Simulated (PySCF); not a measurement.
`O=C(/C=C(\C)C=O)O`, C$_{5}$H$_{6}$O$_{3}$

Molfile (atoms numbered from 1):
```
C5H6O3
     RDKit          3D

 14 13  0  0  0  0  0  0  0  0999 V2000
   -0.9434    1.3005   -0.2429 C   0  0  0  0  0  0  0  0  0  0  0  0
   -0.7027   -0.1187    0.1259 C   0  0  0  0  0  0  0  0  0  0  0  0
   -1.8878   -0.9200    0.5083 C   0  0  0  0  0  0  0  0  0  0  0  0
   -3.0154   -0.5056    0.5356 O   0  0  0  0  0  0  0  0  0  0  0  0
    0.5004   -0.7201    0.1361 C   0  0  0  0  0  0  0  0  0  0  0  0
    1.7591   -0.0516   -0.2206 C   0  0  0  0  0  0  0  0  0  0  0  0
    1.8914    1.0972   -0.5618 O   0  0  0  0  0  0  0  0  0  0  0  0
    2.7996   -0.8957   -0.1227 O   0  0  0  0  0  0  0  0  0  0  0  0
   -0.5760    1.5004   -1.2476 H   0  0  0  0  0  0  0  0  0  0  0  0
   -2.0072    1.5187   -0.1862 H   0  0  0  0  0  0  0  0  0  0  0  0
   -0.3943    1.9634    0.4234 H   0  0  0  0  0  0  0  0  0  0  0  0
   -1.6526   -1.9674    0.7767 H   0  0  0  0  0  0  0  0  0  0  0  0
    0.6049   -1.7590    0.4145 H   0  0  0  0  0  0  0  0  0  0  0  0
    3.6233   -0.4424   -0.3608 H   0  0  0  0  0  0  0  0  0  0  0  0
  1  2  1  0
  2  3  1  0
  3  4  2  0
  2  5  2  0
  5  6  1  0
  6  7  2  0
  6  8  1  0
  1  9  1  0
  1 10  1  0
  1 11  1  0
  3 12  1  0
  5 13  1  0
  8 14  1  0
M  END
```

Method used: GIAO B3LYP/pcSseg-1 magnetisability, rotational g tensor and spin-rotation constants, non-relativistic, gas phase in PySCF 2.14.0. Geometry: GFN2-xTB.

(1) Give the nuclear spin-rotation constants along the inertial axes (H = +C I·J) beside the isotropic shieldings.

(2) How do the rotational constants and the g tensor change when H9, H10, H11, H12, H13, H14 are replaced by deuterium?

Results:

(1) Rotational constants 5.3214, 1.1007, 0.9171 GHz. A star marks the isotopologue with that one atom substituted, in its own axes.
| atom | isotope | Caa (kHz) | Cbb (kHz) | Ccc (kHz) | mean (kHz) | σ (ppm) |
| --- | --- | --- | --- | --- | --- | --- |
| H9 | 1H | -0.443 | -0.079 | -0.027 | -0.183 | 29.6 |
| H10 | 1H | 0.055 | -0.076 | -0.102 | -0.041 | 28.9 |
| H11 | 1H | -0.468 | -0.080 | -0.024 | -0.191 | 29.6 |
| H12 | 1H | -0.358 | 0.116 | -0.086 | -0.109 | 22.1 |
| H13 | 1H | -0.495 | 0.108 | -0.116 | -0.168 | 25.5 |
| H14 | 1H | 0.289 | -0.084 | -0.131 | 0.025 | 25.4 |
| C1 | 13C* | 0.877 | 0.164 | 0.104 | 0.382 | 167.9 |
| C2 | 13C* | 2.569 | 0.539 | 0.141 | 1.083 | 15.8 |
| C3 | 13C* | 2.452 | 0.593 | 0.238 | 1.094 | -16.2 |
| O4 | 17O* | -6.210 | -0.805 | -0.016 | -2.344 | -384.3 |
| C5 | 13C* | 2.157 | 0.473 | 0.154 | 0.928 | 42.6 |
| C6 | 13C* | 2.851 | 0.384 | 0.240 | 1.158 | 9.0 |
| O7 | 17O* | -2.826 | -0.720 | -0.089 | -1.212 | -126.3 |
| O8 | 17O* | -1.262 | -0.280 | -0.191 | -0.578 | 109.3 |

For the geometry as given, no vibrational averaging.

(2) Constants 4.4383, 1.0500, 0.8580 GHz; g -0.0914, -0.0195, -0.0047, against -0.1095, -0.0205, -0.0050 before.

Timing: the PySCF run behind this (14 atoms in its input) took 35 s on one thread of Arm Neoverse V1, with a peak memory of 0.74 GiB. The host was shared with other jobs.
